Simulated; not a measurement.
A further run on Sr₂S₂ (the lowest singlet isomer of a short search).

```yaml
crystal:
  periodic: [false, false, false]
  atoms:
    - {symbol: Sr, position_ang: [1.119702, 0.969200, -1.050753]}
    - {symbol: Sr, position_ang: [-1.120089, -0.971344, 1.048308]}
    - {symbol: S, position_ang: [1.531002, -1.053429, 0.659717]}
    - {symbol: S, position_ang: [-1.530614, 1.055573, -0.657282]}
basis:
  gaussian: {orbitals: def2-SVP}
hamiltonian: {xc: {name: HF}, dispersion: d4}
scf: {omitted_lower_state_checks: [starts]}
```

```sh
$ dft run in.yaml --threads 4 --pin off --events-out ev --progress --plain --max-ram 3916MiB
```

It prints (some lines left out):

```
Functional definition: HF
768 factors; integrals over basis functions are off by at most 2.7e-4 eV
mean field evaluation 1: about -23279.6780 eV, gradient 3.3e1 eV
mean field evaluation 2: about -23280.1336 eV, gradient 3.3e1 eV
mean field evaluation 4: about -23284.5971 eV, gradient 1.9e0 eV
mean field evaluation 8: about -23284.7069 eV, gradient 1.7e-1 eV
mean field -23284.70737589 eV, -855.6972131223 hartree, gradient 3.5e-5 eV, S^2 0.000000; 0 other end points of the search recorded, 0 dependent functions left out
reference -23284.70737589 eV, -855.6972131223 hartree; 26, 26 occupied and 56, 56 virtual orbitals, 768 factors
Total energy: -23285.07721441 eV, -855.7108044373 hartree
Checks for a lower state left out: starts
```

Run time 0.25 s (4 threads of Arm Neoverse V2 on a shared host).

In the def2 sets Sr takes a core potential; there is no spin–orbit coupling.
